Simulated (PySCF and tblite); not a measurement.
Results of a calculation; reference values are marked as such.
System: C8H6ClF, numbered as in [F:1][C:2]1=[CH:3][C@@:4]2([Cl:5])[C@H:6]3[C@@H:7]1[CH:8]=[CH:9][C@@H:10]23.

Motion: Cope rearrangement (breaking C4–C10, making C2–C8). GFN2-xTB gives an electronic barrier of 8.4 kcal/mol and a reaction energy of -0.9 kcal/mol.

(1) What does PBE0/pcSseg-1 + D3(BJ), IEF-PCM dimethylsulfoxide give on PBE0-D3(BJ)/def2-SVP geometries?

(2) And the level of the geometries itself, PBE0-D3(BJ)/def2-SVP?

Programs: tblite and PySCF.

Answers

(1) A barrier of 11.9 kcal/mol, 3.5 above the tight-binding barrier (from unrounded values), a reaction energy of 0.2 kcal/mol and, with GFN2-xTB thermal terms, ΔG‡(298 K) = 10.9 kcal/mol and k = 5.9×10⁴ s⁻¹ (1 equivalent path).

(2) 11.6 kcal/mol.

The calculation behind this (16 atoms in its input) needed 7.4 min on one thread of Arm Neoverse V2, with a peak memory of 1.1 GiB. The host was shared with other jobs.
